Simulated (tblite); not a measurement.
C₅H₁₁BrOSi.
Numbering: `[CH3:1][Si:2]([CH3:3])([CH3:4])[CH2:5][C:6](=[O:7])[Br:8]` (hydrogens: H9, H10, H11 on C1; H12, H13, H14 on C3; H15, H16, H17 on C4; H18, H19 on C5)

Computed with GFN2-xTB (tblite), gas phase: L-BFGS steps from a force-field or distance-geometry start until the largest atomic force falls under 0.01 eV/Å.

Step 22: E = -712.3336 eV
```
atom  x, y, z in Å  |  force x, y, z in eV/Å
C1     -0.7573    1.9648    0.0783   -0.022  -0.026  -0.020
Si2    -0.4281    0.0930   -0.0354    0.099  -0.013  -0.059
C3     -1.5728   -0.7756   -1.2900    0.022   0.034   0.032
C4     -0.4933   -0.7313    1.6749    0.001  -0.020   0.047
C5      1.3763   -0.0845   -0.8135   -0.015  -0.007  -0.103
C6      2.3924   -0.2574    0.2078   -0.153  -0.017  -0.085
O7      2.8264    0.5067    0.9980    0.066   0.044   0.098
Br8     3.0916   -2.1392    0.2628   -0.043  -0.012   0.070
H9     -0.0318    2.4432    0.7291    0.003   0.037   0.009
H10    -1.7472    2.1743    0.4751    0.049  -0.028  -0.007
H11    -0.6912    2.4368   -0.8985   -0.001   0.020   0.024
H12    -1.6945   -0.1867   -2.1947    0.020  -0.026   0.010
H13    -2.5630   -0.9393   -0.8745    0.055   0.024   0.006
H14    -1.1714   -1.7438   -1.5741   -0.045  -0.021  -0.021
H15    -1.2629   -0.2913    2.3036    0.002   0.001  -0.045
H16     0.4512   -0.6191    2.1976    0.021   0.009   0.046
H17    -0.7025   -1.7939    1.6023    0.021  -0.045  -0.010
H18     1.3849   -0.9025   -1.5291   -0.013   0.066   0.016
H19     1.5833    0.8550   -1.3271   -0.064  -0.020  -0.008
```

Step 23: E = -712.3355 eV
```
atom  x, y, z in Å  |  force x, y, z in eV/Å
C1     -0.7552    1.9682    0.0785   -0.001  -0.015  -0.003
Si2    -0.4323    0.0962   -0.0377    0.112  -0.033  -0.023
C3     -1.5722   -0.7772   -1.2911    0.016   0.006   0.009
C4     -0.4896   -0.7319    1.6711    0.017  -0.042   0.060
C5      1.3708   -0.0823   -0.8154    0.024   0.008  -0.044
C6      2.3853   -0.2533    0.2071   -0.092  -0.028   0.012
O7      2.8235    0.5066    1.0003    0.005   0.019   0.005
Br8     3.0800   -2.1414    0.2731   -0.062   0.008   0.049
H9     -0.0281    2.4428    0.7314   -0.002   0.028  -0.009
H10    -1.7429    2.1813    0.4767    0.021  -0.026  -0.004
H11    -0.6875    2.4417   -0.8974    0.000   0.024   0.022
H12    -1.6920   -0.1933   -2.1992    0.015  -0.020   0.009
H13    -2.5624   -0.9428   -0.8781    0.029   0.036   0.015
H14    -1.1706   -1.7471   -1.5702   -0.031  -0.013  -0.019
H15    -1.2581   -0.2989    2.3044   -0.027   0.019  -0.036
H16     0.4549   -0.6186    2.1933    0.037   0.029   0.039
H17    -0.6916   -1.7959    1.6001    0.007  -0.051  -0.031
H18     1.3796   -0.9019   -1.5276   -0.007   0.054  -0.012
H19     1.5785    0.8572   -1.3268   -0.060  -0.004  -0.039
```

Step 24: E = -712.3370 eV
```
atom  x, y, z in Å  |  force x, y, z in eV/Å
C1     -0.7534    1.9705    0.0786    0.026  -0.008   0.011
Si2    -0.4334    0.0980   -0.0397    0.084  -0.041   0.023
C3     -1.5713   -0.7784   -1.2917    0.018  -0.019  -0.007
C4     -0.4864   -0.7332    1.6692    0.033  -0.046   0.042
C5      1.3669   -0.0803   -0.8176    0.043   0.023   0.013
C6      2.3783   -0.2503    0.2072   -0.013  -0.023   0.086
O7      2.8211    0.5068    1.0018   -0.053  -0.008  -0.071
Br8     3.0694   -2.1431    0.2821   -0.079   0.020   0.035
H9     -0.0253    2.4430    0.7329   -0.005   0.017  -0.021
H10    -1.7392    2.1866    0.4779   -0.006  -0.029   0.000
H11    -0.6845    2.4461   -0.8960    0.000   0.021   0.016
H12    -1.6898   -0.1991   -2.2027    0.012  -0.008   0.006
H13    -2.5615   -0.9451   -0.8808    0.007   0.047   0.026
H14    -1.1707   -1.7499   -1.5674   -0.018  -0.009  -0.016
H15    -1.2549   -0.3045    2.3046   -0.039   0.023  -0.031
H16     0.4586   -0.6177    2.1904    0.034   0.036   0.035
H17    -0.6827   -1.7985    1.5976    0.000  -0.041  -0.037
H18     1.3753   -0.9006   -1.5267    0.002   0.027  -0.045
H19     1.5737    0.8589   -1.3273   -0.047   0.017  -0.064
```

Step 25: E = -712.3389 eV
```
atom  x, y, z in Å  |  force x, y, z in eV/Å
C1     -0.7511    1.9723    0.0787    0.048  -0.006   0.022
Si2    -0.4324    0.0989   -0.0415    0.028  -0.041   0.070
C3     -1.5697   -0.7796   -1.2923    0.021  -0.038  -0.015
C4     -0.4824   -0.7353    1.6680    0.044  -0.038   0.011
C5      1.3638   -0.0779   -0.8202    0.051   0.030   0.058
C6      2.3704   -0.2481    0.2081    0.069  -0.009   0.128
O7      2.8177    0.5072    1.0027   -0.100  -0.023  -0.121
Br8     3.0569   -2.1445    0.2925   -0.096   0.025   0.022
H9     -0.0226    2.4437    0.7342   -0.005   0.006  -0.029
H10    -1.7352    2.1905    0.4793   -0.029  -0.034   0.004
H11    -0.6816    2.4508   -0.8945    0.001   0.014   0.010
H12    -1.6869   -0.2048   -2.2059    0.009   0.005   0.003
H13    -2.5599   -0.9460   -0.8824   -0.013   0.058   0.036
H14    -1.1715   -1.7530   -1.5651   -0.002  -0.008  -0.012
H15    -1.2525   -0.3095    2.3033   -0.040   0.016  -0.029
H16     0.4627   -0.6163    2.1888    0.022   0.036   0.032
H17    -0.6735   -1.8019    1.5945   -0.003  -0.021  -0.033
H18     1.3706   -0.8985   -1.5267    0.016  -0.005  -0.078
H19     1.5673    0.8613   -1.3292   -0.022   0.034  -0.078
```

**Question.** Estimate the geometry and energy of step 26. (The exact step hangs on the optimiser's Hessian estimate; all steps are aligned on step 25, rigid shifts and turns removed.)

**Answer.** E = -712.3414 eV, largest force 0.181 eV/Å
```
atom  x, y, z in Å  |  force x, y, z in eV/Å
C1     -0.7474    1.9736    0.0789    0.055  -0.009   0.030
Si2    -0.4291    0.0989   -0.0430   -0.044  -0.031   0.107
C3     -1.5671   -0.7813   -1.2928    0.022  -0.045  -0.010
C4     -0.4768   -0.7386    1.6669    0.043  -0.018  -0.020
C5      1.3613   -0.0744   -0.8235    0.048   0.024   0.074
C6      2.3612   -0.2468    0.2098    0.137   0.014   0.117
O7      2.8124    0.5081    1.0029   -0.124  -0.016  -0.130
Br8     3.0400   -2.1455    0.3062   -0.111   0.021   0.010
H9     -0.0196    2.4451    0.7355    0.000  -0.006  -0.032
H10    -1.7306    2.1921    0.4808   -0.044  -0.038   0.004
H11    -0.6784    2.4558   -0.8926    0.001   0.000   0.009
H12    -1.6825   -0.2104   -2.2089    0.005   0.015   0.004
H13    -2.5569   -0.9449   -0.8821   -0.029   0.066   0.037
H14    -1.1734   -1.7572   -1.5631    0.014  -0.008  -0.005
H15    -1.2505   -0.3145    2.2995   -0.032  -0.003  -0.026
H16     0.4674   -0.6141    2.1891    0.003   0.027   0.026
H17    -0.6628   -1.8065    1.5905    0.000   0.004  -0.021
H18     1.3651   -0.8951   -1.5281    0.037  -0.033  -0.102
H19     1.5581    0.8650   -1.3336    0.017   0.037  -0.070
```

The energy changes by -0.0025 eV. The first-order estimate −F·Δx gives -0.0033 eV and the mean of the old and new forces, exact on a quadratic surface, -0.0025 eV. The step makes an angle of 74° with the force vector and moves no atom by more than 0.022 Å.
